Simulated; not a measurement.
Values are calculated unless marked as measured or tabulated.
Species: Xe2+. Configuration: [Kr] 4d10 5s2 5p4.

Code: a radial shooting solver on a logarithmic mesh with Libxc functionals. Model: Dirac Kohn-Sham, OLYP, spin-unpolarised, spherical densities, point nucleus; open shells are shared between the two j in proportion to 2j + 1.

Energy parts (Ry):
total: -14903.70017
kinetic: 15834.53892
electron-nucleus: -36158.32983
Hartree: 5799.08384
exchange-correlation: -378.99311

Orbitals (lengths in bohr, moments of r in powers of bohr; r(max) is where P^2 peaks):
orbital     occ.  eigenvalue (Ry)      <r^2>   r(max)
1s1/2          2        -2525.872  0.0009639  0.01715
2s1/2          2        -394.6340    0.01543  0.09710
2p1/2          2        -370.8877    0.01139  0.07439
2p3/2          4        -347.0330    0.01267  0.07927
3s1/2          2        -82.04255     0.1071   0.2791
3p1/2          2        -72.17740     0.1018   0.2656
3p3/2          4        -67.64001     0.1098   0.2764
3d3/2          4        -50.30607    0.09173   0.2239
3d5/2          6        -49.34521    0.09403   0.2270
4s1/2          2        -16.11044     0.5790   0.6610
4p1/2          2        -12.61374     0.6317   0.6767
4p3/2          4        -11.70724     0.6792   0.7009
4d3/2          4         -6.04807     0.8748   0.7426
4d5/2          6         -5.90074     0.8964   0.7509
5s1/2          2         -2.88495      3.567    1.601
5p1/2    1.33333         -2.03093      4.672    1.786
5p3/2    2.66667         -1.91710      5.045    1.854
6s1/2          0         -0.87294      20.11    4.028
5d3/2          0         -0.86703      11.70    2.573
5d5/2          0         -0.85770      11.95    2.607

The highest occupied level is 5p3/2 at -26.084 eV. For comparison, the ionisation energy in NIST's Atomic Spectra Database is 31.05 eV (semi-empirical). In exact Kohn-Sham theory the highest level is minus the ionisation energy, but local and semilocal functionals leave it too shallow, through self-interaction and a potential that decays too fast; potentials with the right tail come closer.

Beside tabulated values, note that spin-unpolarised runs miss the spin-polarisation part of the exchange energy of open shells.

The calculation behind this took 0.18 s on one thread (processor not recorded).
